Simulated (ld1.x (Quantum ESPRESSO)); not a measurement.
## Building the ultrasoft potential for Cs (PBE, scalar-relativistic).

Cs, ultrasoft, made with ld1.x (Quantum ESPRESSO) 7.5 (PBE, scalar-relativistic). Core [Kr] 4d10 5s2, reference 5p6 5d0 6s1 6p0. Waves: 6s (bound): rc 2.25 bohr; 6s channel at 3.05 Ry: rc 2.25 bohr; 5p (bound): rcut 2.85, rcutus 4.00 bohr; 6p (bound, empty): rcut 2.85, rcutus 4.00 bohr; 5d (bound, empty): rcut 3.40, rcutus 4.55 bohr; 5d channel at 0.3 Ry: rcut 3.40, rcutus 4.55 bohr. Local part: all-electron potential smoothed inside 2.70 bohr (lloc = -1). Core correction: none. Augmentation charge: built from norm-conserving waves at rcut, not smoothed further.

All-electron outer shells of the reference configuration (PBE, scalar-relativistic, ld1.x):

```tsv
shell	level (eV)	outermost node (bohr)	outermost maximum (bohr)
4d	-74.25	0.33	0.72
5s	-26.73	0.82	1.54
5p	-13.52	0.89	1.79
6s	-2.09	2.11	4.80
6p	-0.74	2.61	6.72
5d	-0.38	1.06	3.51
```

**Question.** Does this generation succeed?

**Answer.** No. ld1.x (Quantum ESPRESSO) 7.5 stopped with "run_pseudo: Errors in PS-KS equation": the pseudo-atom solver did not find the valence states with the expected number of nodes, which is the usual sign of a ghost state. Before that it printed "Warning: n=1, l=0 expected 0 nodes, found 2".

The calculation behind this lasted 0.73 s of wall time on one thread (processor not recorded).
